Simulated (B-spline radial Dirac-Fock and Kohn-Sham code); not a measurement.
**X-ray scattering factor of Lr¹⁰⁺**

System: the Lr¹⁰⁺ ion, [Rn] 5f7.

Input of the calculation (task.json; shells as n, l, electrons):

```json
{"items": [{
  "Z": 103,
  "q": 10,
  "cfg": [[1, 0, 2], [2, 0, 2], [2, 1, 6], [3, 0, 2], [3, 1, 6], [3, 2, 10], [4, 0, 2], [4, 1, 6], [4, 2, 10], [4, 3, 14], [5, 0, 2], [5, 1, 6], [5, 2, 10], [5, 3, 7], [6, 0, 2], [6, 1, 6]],
  "A": 266,
  "rrms": 5.9465,
  "do": ["scatter"],
  "s": [0.0, 0.05, 0.1, 0.15, 0.2, 0.25, 0.3, 0.35, 0.4, 0.45, 0.5, 0.6, 0.7, 0.8, 0.9, 1.0, 1.1, 1.2, 1.4, 1.6, 1.8, 2.0, 2.5, 3.0, 3.5, 4.0, 5.0, 6.0],
  "pz": [0, 0.1, 0.15, 0.21, 0.31, 0.45, 0.65, 0.94, 1.4, 2.0, 2.9, 4.2, 6.1, 8.8, 13.0, 19.0, 27.0, 39.0, 57.0, 83.0, 120.0],
  "hv_scatter": [2000, 5000, 8047.8, 10000, 20000, 50000, 100000, 500000]
}]}
```

Run with: `python xray_run.py task.json out`

Calculated with a radial finite-basis atomic code, using relativistic Hartree-Fock (Dirac-Fock) wave functions, averaged over the configuration. f₀ is the Fourier transform of the spherical electron density, S the Waller-Hartree incoherent function, and s = sin θ/λ.

```
s (Å⁻¹)      f₀       S
      0  93.000   0.000
   0.05  92.445   0.522
    0.1  90.830   1.975
   0.15  88.298   4.074
    0.2  85.056   6.501
   0.25  81.344   9.017
    0.3  77.396  11.500
   0.35  73.413  13.916
    0.4  69.548  16.257
   0.45  65.902  18.511
    0.5  62.524  20.655
    0.6  56.606  24.576
    0.7  51.672  28.092
    0.8  47.494  31.365
    0.9  43.884  34.465
      1  40.720  37.389
    1.1  37.917  40.131
    1.2  35.412  42.696
    1.4  31.086  47.268
    1.6  27.415  51.058
    1.8  24.235  54.191
      2  21.505  56.893
    2.5  16.624  62.689
      3  13.917  67.628
    3.5  12.206  71.694
      4  10.740  74.863
      5   8.075  79.254
      6   6.232  82.228
```

f₀ starts at the number of electrons, 93, and has fallen to half at s ≈ 0.83 Å⁻¹. The sum of ⟨r²⟩ over the electrons is 30.37 bohr².
